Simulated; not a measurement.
The chlorine ion Cl2+, configuration [Ne] 3s1 3p3 3d1 (not the ground configuration).

All-electron calculation, scalar-relativistic Kohn-Sham, LDA (Slater exchange, Perdew-Wang correlation), spin-polarised, spherical densities, finite nucleus; open shells are filled with parallel spins first; Fermi nuclear charge, rms radius 3.3654 fm. Program: a radial shooting solver on a logarithmic mesh with Libxc functionals.

Energy parts (eV):
total: -12457.071
kinetic: 12506.697
electron-nucleus: -29318.791
Hartree: 5064.072
exchange-correlation: -709.048

Orbitals (lengths in bohr, moments of r in powers of bohr; <r^-3> diverges for s and p1/2; r(90%) holds 90 % of the orbital's charge):
| orbital | occ. | eigenvalue (eV) | <r^-3> | <r^2> | r(90%) | <1/r> |
|---|---|---|---|---|---|---|
| 1s up | 1 | -2775.209 | - | 0.01119 | 0.163 | 16.63 |
| 1s down | 1 | -2774.200 | - | 0.01119 | 0.163 | 16.63 |
| 2s up | 1 | -283.2055 | - | 0.2360 | 0.697 | 3.301 |
| 2s down | 1 | -281.8849 | - | 0.2342 | 0.694 | 3.307 |
| 2p up | 3 | -223.3650 | 102.8 | 0.2065 | 0.677 | 3.209 |
| 2p down | 3 | -221.8926 | 103.0 | 0.2044 | 0.673 | 3.215 |
| 3s up | 1 | -48.8030 | - | 2.306 | 2.11 | 0.9802 |
| 3s down | 0 | -41.0593 | - | 2.412 | 2.18 | 0.9699 |
| 3p up | 3 | -35.4120 | 10.78 | 2.815 | 2.37 | 0.8743 |
| 3p down | 0 | -28.0652 | 10.13 | 3.134 | 2.53 | 0.8440 |
| 3d up | 1 | -16.9480 | 0.6101 | 4.701 | 3.17 | 0.6329 |
| 3d down | 0 | -11.3890 | 0.4243 | 7.751 | 4.16 | 0.5255 |
| 4s up | 0 | -13.6584 | - | 14.15 | 5.11 | 0.3826 |
| 4s down | 0 | -11.8617 | - | 17.08 | 5.62 | 0.3428 |
| 4p up | 0 | -10.3579 | 2.024 | 18.92 | 5.94 | 0.3319 |
| 4p down | 0 | -9.0509 | 1.661 | 23.31 | 6.59 | 0.2984 |

The highest occupied level is 3d up at -16.948 eV. The configuration is held as typed, so some empty levels lie below it. Summed over all electrons, <r^2> = 17.18 bohr^2, which gives a Langevin (diamagnetic) susceptibility term of -13.6 x 10^-6 cm^3/mol.

Time and hardware: the calculation behind this took 0.1 s (wall time) on one thread (processor not recorded).
